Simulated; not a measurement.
`F[SiH2]C1[SiH2][SiH2]1` → `C1[SiH2][SiH2]1` + `F[SiH]` at 298.15 K and 1 bar (silylene formation by 1,1-elimination).

Gas-phase electronic energies from the program, PBE0-D4/def2-TZVP geometries. CCSD(T)/CBS adds triple-zeta CCSD(T) − MP2 to the extrapolated MP2 energy (def2 sets, frozen cores). This one scheme is used for every species. One conformer a species, not always the lowest. Close contacts that the SMILES don't draw, and that count in the energies: H···Si 1.63 Å in `F[SiH2]C1[SiH2][SiH2]1`.

```csv
species,CCSD(T)/CBS energy (Eh),H − E (kJ/mol),S (J/(mol·K))
`F[SiH2]C1[SiH2][SiH2]1`,-1009.31077,207.6,366.4
`C1[SiH2][SiH2]1`,-619.77066,170.4,288.4
`F[SiH]`,-389.46371,32.3,239.1
```

H − E and S are ideal-gas, rigid-rotor, harmonic terms from PBE0-D4/def2-TZVP, for one conformer and one mirror image of each species. 1 Eh = 2625.50 kJ/mol, R = 8.31446 J/(mol·K).

Question: By hand: ΔE, ΔH, ΔS and ΔG.

Answer: ΔE = (-619.77066) + (-389.46371) − (-1009.31077) = 0.07640 Eh = 200.6 kJ/mol. Δ(H − E) = 170.4 + 32.3 − 207.6 = -4.9, so ΔH = 195.7 kJ/mol. ΔS = 288.4 + 239.1 − 366.4 = 161.1 J/(mol·K). ΔG = 195.7 − 298.15 × (161.1)/1000 = 147.7 kJ/mol.

Question: By hand: the equilibrium constant, and the temperature at which ΔG would vanish if ΔH and ΔS stayed fixed.

Answer: log₁₀ K = −ΔG/(RT ln 10) = -25.9. ΔG = 0 at ΔH/ΔS = 1215 K.

The number of gas molecules changes by +1, which sets the sign of ΔS. A doubt of 5 kJ/mol in ΔE shifts log₁₀ K by 0.9 here. Other conformers and mirror images would add mixing entropy, several J/(mol·K) or more a flexible species. These are equilibria of isolated gas molecules and say nothing of rates. Largest T1 diagnostic: 0.015 (customary marks: 0.02 for closed shells, 0.045 for open ones).

Wall-clock times of runs on species here (3 to 12 atoms): PBE0-D4/def2-TZVP relaxation (3 runs), 3 to 33 s each; PBE0-D4/def2-TZVP vibrational analysis (3 runs), 3.7 s to 2.8 min each. They ran on 2 to 4 threads of AMD EPYC 7B13 (where recorded). Some hosts were shared with other jobs. The program was a development build.
